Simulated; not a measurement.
Results of a calculation; reference values are marked as such.
Removal energies from the tennessine ion Ts11+, [Rn] 5f14 6d6, by Delta-SCF beside the eigenvalue of the level emptied. Level of theory: scalar-relativistic Kohn-Sham, PBE, spin-polarised, spherical densities, finite nucleus; Fermi nuclear charge, rms radius of each element as measured or else 0.836 A^(1/3) + 0.57 fm (a radial shooting solver on a logarithmic mesh with Libxc functionals). Open shells are filled with parallel spins first.

[
 {"removed from": "6d", "final configuration": "[Rn] 5f14 6d5", "Delta-SCF (eV)": "185.09", "-eigenvalue (eV)": "176.42"},
 {"removed from": "6p", "final configuration": "[Hg] 5f14 6p5 6d6", "Delta-SCF (eV)": "265.90", "-eigenvalue (eV)": "255.82"},
 {"removed from": "5f", "final configuration": "[Rn] 5f13 6d6", "Delta-SCF (eV)": "314.68", "-eigenvalue (eV)": "300.02"},
 {"removed from": "6s", "final configuration": "[Xe] 4f14 5d10 5f14 6s1 6p6 6d6", "Delta-SCF (eV)": "374.97", "-eigenvalue (eV)": "363.27"}
]

Cost: 5 timed runs behind this took 0.46 to 0.47 s of wall time each (median 0.47 s), on one thread (processor not recorded).
